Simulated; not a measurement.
Reactions of `[CH3][Al]([F])[GeH3]`.

Calculated with an electronic-structure code (gas phase, PBE0-D4/def2-TZVP geometries, no zero-point term in ΔE). CBS: MP2 limit from def2 TZ/QZ plus the TZ coupled-cluster correction, frozen cores. This one scheme is used for every species. For Ge, Ti outer-core shells are correlated without core-valence functions, which leaves a few kJ/mol of doubt a bond. Scalar relativity is left out up to krypton. One conformer a species, not always the lowest.

| reaction | MP2/CBS(def2) (kJ/mol) | CCSD(T)/CBS(def2) (kJ/mol) |
| --- | --- | --- |
| `[CH3][Al]([F])[GeH3]` + `[OH][GeH3]` → `[CH3][Al]([F])[O][GeH3]` + GeH₄ | -136 | -131 |
| `[CH3][Al]([F])[GeH3]` + `CC(N)=S` → `CNC(C)=S` + `[F][AlH][GeH3]` | 79 | 76 |
| `[CH3][Al]([F])[GeH3]` + CH₃OH → `C[O][Al]([CH3])[F]` + GeH₄ | -117 | -111 |
| `[CH3][Al]([F])[GeH3]` + CH₃SH → `C[S][Al]([CH3])[F]` + GeH₄ | -87 | -80 |
| `[CH3][Al]([F])[GeH3]` + `[OH][Ti]([OH])([F])[F]` → `C[O][Ti]([OH])([F])[F]` + `[F][AlH][GeH3]` | 94 | 88 |
| `[CH3][Al]([F])[GeH3]` + CH₃NH₂ → `C[NH][Al]([CH3])[F]` + GeH₄ | -71 | -65 |

Largest T1 diagnostic: 0.023, for `[OH][Ti]([OH])([F])[F]`.

Wall times of runs on species here: PBE0-D4/def2-TZVP vibrational analysis (12 runs), 7.5 s to 1.7 min each. They ran on 2 to 4 threads of various AMD EPYC, Arm Neoverse and Intel Xeon processors (where recorded), plus one NVIDIA H100 GPU for one of the runs. Some shared hosts and GPUs; development build.
